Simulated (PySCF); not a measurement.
Cartesian coordinates in Å; atom numbers follow the order of the lines, from 1:
```xyz
14

F    -0.6848    2.3063    0.5267
C    -0.8019    1.0081    0.2350
C    -1.8172    0.2001    0.5174
O    -1.6427   -1.0617    0.0612
C    -0.3888   -1.1264   -0.6208
C     0.2834    0.2568   -0.4974
C     1.5813    0.1825    0.3096
F     2.4723   -0.6274   -0.2901
F     1.3921   -0.3076    1.5399
F     2.1722    1.3707    0.4413
H    -2.7351    0.4004    1.0354
H    -0.5820   -1.3949   -1.6626
H     0.2099   -1.9158   -0.1572
H     0.5408    0.7082   -1.4608
```

PySCF calculation with NMR shieldings at PBE0/pcSseg-1/GIAO and GFN2-xTB geometry; no relativistic terms, fast rotation and ring inversion assumed for equivalent nuclei, gas phase, one computed conformer.

References, each an isolated molecule treated in the same way: ¹³C (186.93 ppm) against TMS.

Problem. Do the ¹³C shifts follow the atomic charges (in e)? Tabulate both.

Solution. 
| atoms | hybridisation | δ (ppm) | σ para (ppm) | Hirshfeld | IAO | Mulliken | ESP-fitted |
| --- | --- | --- | --- | --- | --- | --- | --- |
| C2 | sp2 | 152.1 | -217 | +0.03 | +0.19 | +0.21 | +0.10 |
| C3 | sp2 | 140.1 | -206 | +0.01 | +0.01 | +0.17 | -0.08 |
| C7 | sp3 | 134.6 | -191 | +0.26 | +0.80 | +0.85 | +0.45 |
| C5 | sp3 | 71.2 | -129 | +0.01 | -0.06 | +0.17 | -0.06 |
| C6 | sp3 | 51.8 | -118 | -0.06 | -0.20 | -0.48 | -0.11 |

Correlation coefficients of δ with charge over these carbons: Hirshfeld +0.50, IAO +0.59, Mulliken +0.66, ESP-fitted +0.51; with the paramagnetic shielding -0.99. With so few points, grouped by hybridisation, these coefficients are fragile. Charge is one influence among several: hybridisation and low-lying excitations act through the paramagnetic term.

Shifts are as computed. Against solution values, carbons near 30 ppm lie about +3 ppm off and those near 130 ppm about +5 ppm. Of 1211 compounds with measured shifts, 218 miss one by over three times the rms of a fit or turn the order of signals round; such compounds aren't used in these exercises.

Timing: the PBE0/pcSseg-1 NMR shielding run behind this (14 atoms in its input) took 36 s of wall time on one thread of Arm Neoverse V2, with a peak memory of 0.84 GiB. The host was shared, so the time is rough.
